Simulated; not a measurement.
Saddle point of CH₈O₂Si, singlet (SiH₄O ([OH][SiH3]) + CH₄O ([CH3][OH]) → CH₆OSi ([CH3][O][SiH3]) + H₂O; bonds formed: Si1–O7, O2–H6; bonds broken: Si1–O2, H6–O7), PBE0-D4/def2-TZVP structure:

Si1  (-1.147, 0.333, -0.285)
O2  (-1.212, -0.862, 1.182)
H3  (-0.582, 1.340, -1.269)
H4  (-1.588, -0.735, -1.219)
H5  (-2.212, 1.185, 0.328)
H6  (0.068, -0.575, 1.074)
O7  (0.564, 0.148, 0.395)
C8  (1.730, -0.045, -0.384)
H9  (-1.698, -0.538, 1.942)
H10  (2.604, 0.237, 0.204)
H11  (1.816, -1.087, -0.704)
H12  (1.658, 0.598, -1.263)
(Å)

Energies are electronic, without zero-point energy. Barriers and step energies count from the start structure reached by relaxing down the imaginary mode; all methods use the PBE0-D4 structures, on which another method's saddle can fall below an end. Program: an electronic-structure code. Basis: def2-TZVPP, with def2-QZVPP for the basis limit. Cores are frozen in the correlated methods. B3LYP uses VWN-RPA correlation. Extrapolation: Hartree–Fock as exp(−7.88 √X), correlation as X^−2.97.

| method | barrier (kcal/mol) | step energy (kcal/mol) |
| --- | --- | --- |
| SPW92 | ? | -1.06 |
| PBE-D4 | 22.57 | -0.69 |
| BLYP-D4 | 26.55 | -1.11 |
| r2SCAN-D4 | ? | -0.84 |
| B97M-V | 27.72 | -0.78 |
| PBE0-D4 | 25.25 | -0.74 |
| B3LYP-D4 | 28.18 | -1.04 |
| r2SCAN0-D4 | 26.18 | -0.87 |
| BHLYP-D4 | 31.23 | -1.06 |
| CAM-B3LYP-D4 | 27.55 | -0.98 |
| wB97X-V | 27.35 | -0.88 |
| wB97M-V | 26.41 | -0.95 |
| B2PLYP | 28.84 | -0.97 |
| PBE-QIDH | 26.66 | -1.04 |
| RPA on PBE | 28.58 | -1.23 |
| HF | 42.59 | -0.36 |
| MP2 | ? | -1.62 |
| CCSD | 30.46 | -1.18 |
| CCSD(T) | 28.22 | -1.32 |

Question: Fill in the withheld barriers. (To be estimated.)

Answer: Computed: r2SCAN-D4 24.39; SPW92 13.20; MP2 26.54 kcal/mol. Each is the energy of the saddle less that of the start structure, by the same method.

For comparison, the barrier by CCSD(T) at an estimated basis limit (MP2 extrapolated from triple and quadruple zeta, plus CCSD(T) − MP2 in triple zeta) is 27.83 kcal/mol.

No T1 diagnostic of these runs exceeds 0.012.

Labels in which every atom is bracketed show which atoms are joined, not bond orders.

For scale, one of the runs: CCSD(T)/def2-TZVPP, 247 basis functions, launched by `dft run in.yaml --threads 4 --pin off --events-out ev --progress --plain --max-ram 9574MiB`. Hardware: 4 CPU threads of an Arm Neoverse V2, shared host. Wall time 90 s; peak host memory 5.2 GiB.
